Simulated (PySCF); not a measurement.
```xyz
8

Al     2.0833    -0.3314     0.0687
C      0.1974    -0.0296     0.0685
Si    -1.6090     0.2590     0.0708
H      2.6485    -1.6951    -0.5071
H      3.0452     0.7882     0.6449
H     -1.9171     1.6985     0.2976
H     -2.2465    -0.5388     1.1553
H     -2.2018    -0.1508    -1.2329
```

Charge 0, multiplicity 3.

Task: Give the Mulliken and meta-Löwdin atomic charges from PBE0-D3(BJ)/def2-TZVP (PySCF).

Result: 
| atom | Mulliken (e) | meta-Löwdin (e) |
|---|---|---|
| Al1 | 0.38 | 0.51 |
| C2 | -0.29 | -0.44 |
| Si3 | 0.15 | 0.46 |
| H4 | -0.10 | -0.14 |
| H5 | -0.10 | -0.14 |
| H6 | -0.02 | -0.09 |
| H7 | -0.02 | -0.08 |
| H8 | -0.02 | -0.09 |
